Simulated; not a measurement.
The numbers below are computed, except where a source is named.
All-electron atom: Pu15+ in [Xe] 4f14 5d10 6s1.

Code: a radial shooting solver on a logarithmic mesh with Libxc functionals. Model: non-relativistic Kohn-Sham, LB94 model potential, spin-polarised, spherical densities, point nucleus; open shells are filled with parallel spins first (spin-orbit coupling, left out, can overturn this in heavy ions); relativity is left out, which matters for an element this heavy.

Energy parts (hartree):
part                   energy
kinetic            26991.6612
electron-nucleus  -63206.1512
Hartree             9703.0688
(The LB94 potential has no energy functional, so no total or exchange-correlation energy is given.)

Orbitals (lengths in bohr, moments of r in powers of bohr; <r^-3> diverges for s and p1/2):
orbital  occ.  eigenvalue (hartree)       <r^4>  <r^-3>
1s up       1             -3879.358   2.995e-07       -
1s down     1             -3879.353   2.995e-07       -
2s up       1             -684.7870  0.00004666       -
2s down     1             -684.7843  0.00004666       -
2p up       3             -663.6516  0.00002885   30220
2p down     3             -663.6495  0.00002885   30220
3s up       1             -181.6964    0.001486       -
3s down     1             -181.6941    0.001486       -
3p up       3             -171.2345    0.001285    6874
3p down     3             -171.2325    0.001285    6874
3d up       5             -151.6114   0.0008161    1255
3d down     5             -151.6095   0.0008161    1255
4s up       1             -53.94168     0.02829       -
4s down     1             -53.93984     0.02829       -
4p up       3             -49.05638     0.02890    1784
4p down     3             -49.05466     0.02890    1784
4d up       5             -39.92577     0.02954   301.0
4d down     5             -39.92412     0.02954   301.0
4f up       7             -27.26766     0.02870   79.04
4f down     7             -27.26590     0.02870   79.04
5s down     1             -19.24567      0.4518       -
5s up       1             -19.24448      0.4489       -
5p down     3             -17.29440      0.5274   460.3
5p up       3             -17.28994      0.5231   462.0
5d down     5             -13.83135      0.7500   67.92
5d up       5             -13.81848      0.7409   68.38
6s down     0              -9.60717       4.918       -
6s up       1              -9.54191       4.934       -

The highest occupied level is 6s up at -259.65 eV. The configuration is held as typed, so some empty levels lie below it. The density falls to 0.001 e/bohr^3 at r = 2.27 bohr. For comparison, the ionisation energy in NIST's Atomic Spectra Database is 278 eV (theoretical). In exact Kohn-Sham theory the highest level is minus the ionisation energy; the functional's error, spin-orbit coupling or QED terms that a run lacks, the filling of open shells and the uncertainty of a tabulated value can all part the two. The electron density at the nucleus is 6.002e+05 e/bohr^3. The spin density at the nucleus is 167.3 e/bohr^3 (1s 0.5, 2s 0.1, 3s 0.1, 4s 0.2, 5s 1.3, 6s 165.1).

The run behind this needed 0.45 s of wall time on one thread (processor not recorded).
